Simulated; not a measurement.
A geometry optimisation was started from the structure below. HfCl4, start shape: trigonal monopyramidal.

```xyz
5

Hf     0.0000     0.0000    -0.5519
Cl     0.0000     0.0000     2.2075
Cl     2.7593     0.0000    -0.5519
Cl    -1.3797     2.3896    -0.5519
Cl    -1.3797    -2.3896    -0.5519
```
Charge 0, spin multiplicity 1.

Calculation: PBE0/def2-TZVP with def2 ECPs, restricted.

After 6 energy evaluations the energy has fallen by 114.2 kcal/mol and the intended bonds are there, in a shape that is tetrahedral. The end point (Td): minimum.

Final geometry:
```xyz
5

Hf    -0.0001     0.0000    -0.0003
Cl    -0.0001     0.0000     2.3193
Cl     2.1870     0.0000    -0.7732
Cl    -1.0934     1.8943    -0.7730
Cl    -1.0934    -1.8943    -0.7730
```

Spin–orbit coupling is left out, which matters for heavy atoms. Bonds are judged by distance (1.2 times the sum of covalent radii, 1.32 for bridging hydrogen, 1.5 where pieces are held stiffly; atoms across a flat four-ring of two O, N, S or halogen bridges, and doubly bridged s-block atoms, are not joined).

The first relaxation and Hessian took roughly 3 core-minutes.
